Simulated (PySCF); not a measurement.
Diatomic cations of Be with the halogens

r²SCAN with triple-zeta basis sets in PySCF, for the lowest determinant that a PBE0 search found; no spin–orbit coupling. De refers to high-spin ground-configuration atoms (the charge goes to the atom of lower measured ionisation energy or higher electron affinity, which is not always the lowest computed limit). A positive dipole points towards Be; it is taken about the centre of mass and depends on that origin.

```tsv
M	basis	charged atom	state (unpaired electrons)	Re (Å)	ωe (cm⁻¹)	De (eV)	μ (D)
F	cc-pVTZ	Be+	singlet (closed shell)	1.322	1443	6.05	7.60
Cl	pcseg-2	Be+	singlet (closed shell)	1.719	1029	4.49	8.18
At	def2-TZVP	At+	singlet (closed shell)	2.167	686	n/a	8.20
```

The shortest bond is that of BeF⁺ (1.322 Å), the longest that of BeAt⁺ (2.167 Å).

The rows differ in basis set, which adds steps of its own.

Down a group the atoms grow and get heavier, so bonds lengthen and wavenumbers fall; this series shows no clear exception.

These are scalar-relativistic numbers at best; spin–orbit coupling would shift them, the dissociation energy most. For an ion De counts to the pair picked by the measured ionisation energies or electron affinities, which need not be the lowest pair at this level.
